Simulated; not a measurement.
TiC4N4O4⁻, that is Ti(NCO)4 with one electron more, relaxed as a doublet with UKS PBE-D4/def2-SVP, starting from the PBE-D4/def2-SVP geometry of the neutral singlet. Force threshold 0.03 eV/Å.

The highest occupied level of the relaxed charge -1 doublet lies above zero (up to 0.33 eV). By energy differences its removal costs 2.83 eV (each at its own geometry, to the charge 0 singlet, at PBE0-D4/def2-TZVP). The gap within one spin of the relaxed charge -1 doublet nearly closes, so an electron or hole may be smeared out by delocalisation error. The relaxation made no stability test and no search for a lower SCF solution. No other spin state of charge -1 was run.

Start:

```xyz
13

Ti   -0.005   -0.004   -0.003
N     0.457    0.699    1.672
C     0.768    1.151    2.764
O     1.068    1.587    3.818
N     1.549   -0.284   -1.013
C     2.569   -0.460   -1.664
O     3.551   -0.631   -2.292
N    -1.124    1.203   -0.900
C    -1.838    2.001   -1.491
O    -2.527    2.769   -2.061
N    -0.902   -1.634    0.229
C    -1.497   -2.690    0.392
O    -2.070   -3.708    0.549
```

| step | energy (eV) | largest force component (eV/Å) | SCF passes |
| --- | --- | --- | --- |
| 1 | -41377.5980 | 2.351 | 29 |
| 2 | -41377.8870 | 0.866 | 27 |
| 3 | -41377.9360 | 0.043 | 27 |
| 4 | -41377.9372 | 0.023 | 26 |
| 5 | -41377.9379 | 0.026 | 30 |
| 6 | -41377.9387 | 0.037 | 30 |
| 7 | -41377.9398 | 0.107 | 31 |
| 8 | -41377.9404 | 0.070 | 27 |
| 9 | -41377.9410 | 0.020 | 26 |

Force components are those of the run's own axes.

End:

```xyz
13

Ti   -0.001   -0.001    0.000
N     0.549    0.721    1.734
C     0.978    1.157    2.781
O     1.394    1.590    3.818
N     1.658   -0.266   -1.005
C     2.731   -0.393   -1.555
O     3.788   -0.521   -2.106
N    -1.209    1.213   -0.949
C    -2.016    1.896   -1.542
O    -2.809    2.577   -2.128
N    -1.000   -1.669    0.219
C    -1.693   -2.660    0.316
O    -2.370   -3.643    0.416
```

By distances, no bond broke or formed. The bond that changes most is Ti1–N2, from 1.87 to 1.96 Å (atoms count from 1).

The force fell under the threshold at step 4, but the optimiser went on and released 0.004 eV more. No frequencies were taken in this run, so the end may be a saddle point.

Hardware: 2 threads of AMD EPYC 7R13 on a shared host and a share (18 GiB) of an NVIDIA H100 80GB HBM3. Wall time 25 s, peak host memory 0.89 GiB.
